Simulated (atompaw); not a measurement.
**Plane-wave convergence, PAW (atompaw) potential for francium**

atompaw 4.2.0.5 input, output lines left out:

```
Fr 87
GGA-PBE scalarrelativistic loggrid 2001 logderivrange -2 5 176
7 7 6 4 0 0
7 0 0
7 1 1
6 2 0
0 0 0
c
c
c
c
c
c
v
c
c
c
c
c
v
c
c
c
v
c
2
3.00 2.20 2.55 2.85
y
1.3
n
y
4.1
n
y
0.45
n
custom polynom2 7 10 vanderbiltortho besselshape
3 0 troulliermartins
3.00
3.00
3.00
3.00
3.00
3.00
```

The pseudo-atom Hamiltonian at the reference potential is diagonalised in spherical Bessel functions j_l(qr) that vanish at 20 bohr, with q² up to the cutoff. All-electron valence levels (Ry): 7s -0.2156, 7p -0.0935, 6d -0.0744.

How do the lowest levels (Ry) of each channel move with the cutoff, and are there ghosts?

| cutoff (Ry) | s #1 | s #2 | s #3 | p #1 | p #2 | p #3 | d #1 | f #1 | Σ f·Δε (mRy) |
| --- | --- | --- | --- | --- | --- | --- | --- | --- | --- |
| 8 | -2.8731 | -0.2152 | -0.0297 | -1.0276 | -0.0925 | 0.0316 | -0.0724 | 0.0416 | 0.7 |
| 10 | -3.0247 | -0.2153 | -0.0298 | -1.0294 | -0.0929 | 0.0311 | -0.0736 | 0.0416 | 0.3 |
| 12 | -3.2410 | -0.2153 | -0.0298 | -1.0386 | -0.0930 | 0.0310 | -0.0740 | 0.0416 | 0.2 |
| 400 | -3.8284 | -1.0567 | -0.2156 | -1.1250 | -0.0932 | 0.0309 | -0.0743 | 0.0414 | 0.0 |

Result: ghost states, extra bound levels that the all-electron valence spectrum of the same l lacks: s at -52.1 eV, p at -15.3 eV, s at -14.4 eV (a true bound ghost makes a file unfit for plane-wave use); 10 mRy is reached at 6 Ry and 1 mRy at 8 Ry.

The atompaw run behind this needed 88 s of wall time on one thread (processor not recorded).
